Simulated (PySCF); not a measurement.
# [RuCp(CO)2(PH3)]+ ([O+]#[C-]->[Ru+2]1234(<-[PH3])(<-[C-]#[O+])<-[cH]5[cH]->1[cH]->2[cH-]->3[cH]->45, [C7H8O2PRu]+): shieldings with and without spin–orbit coupling

Bonds: Ru1-C2, Ru1-C3, Ru1-C4, Ru1-C5, Ru1-C6, Ru1-C12, Ru1-C14, Ru1-P16, C2-C3, C2-C6, C3-C4, C4-C5, C5-C6, C12-O13, C14-O15. C2 carries H7; C3 carries H8; C4 carries H9; C5 carries H10; C6 carries H11; P16 carries H17, H18, H19.

Total charge +1.

[PySCF 2.14 with density-fitted X2C routines: GIAO shieldings; PBE0/pcSseg-1 (x2c-TZVPall-2c with s functions decontracted on Ru, pcSseg-1 with s functions decontracted on P), gas phase, Gaussian nuclear model, PBE0-D3(BJ)/def2-SVP geometry]

Equivalent atoms are averaged.

Isotropic shieldings, SFX2C-1e:
```
           atoms  σ (ppm)
             Ru1      604
             P16    448.4
         O13/O15   -102.1
  C2/C3/C4/C5/C6     90.5
         C12/C14    -33.1
H7/H8/H9/H10/H11    25.73
     H17/H18/H19    26.57
```

**Question.** What does spin–orbit coupling add to each value?

**Answer.** 
| atoms | place against the nearest atom past Zn | spin change | σ, full (ppm) |
| --- | --- | --- | --- |
| Ru1 | itself | +550 | 1154 |
| P16 | bonded | +52.8 | 501.2 |
| O13/O15 | 2 bonds away | +1.6 | -100.4 |
| C2/C3/C4/C5/C6 | bonded | +1.0 | 91.6 |
| C12/C14 | bonded | +14.9 | -18.2 |
| H7/H8/H9/H10/H11 | 2 bonds away | -0.17 | 25.56 |
| H17/H18/H19 | 2 bonds away | +0.26 | 26.83 |

Spin change: spin–orbit X2C less spin-free X2C; at a heavy nucleus it also holds the spin-dependent field terms, which shield all compounds of the element alike (a few ppm at F already). Among H and C the largest spin change is at C12/C14 (bonded): shielded by 14.9 ppm, so its chemical shift falls against a spin-free estimate.

**Question.** How much does spin–orbit coupling lower the total energy, and what happens to the HOMO–LUMO gap?

**Answer.** With screened-nuclear spin–orbit coupling the energy falls by 9.7 eV, nearly all of it in the cores of the heavy atoms; the gap goes from 6.23 to 6.20 eV.

Of two timed runs behind this (inputs of 19 atoms), the shorter took 4.4 min of wall time and the longer 14 min, on one thread of Arm Neoverse V2. The hosts were shared with other jobs, which can slow a run.
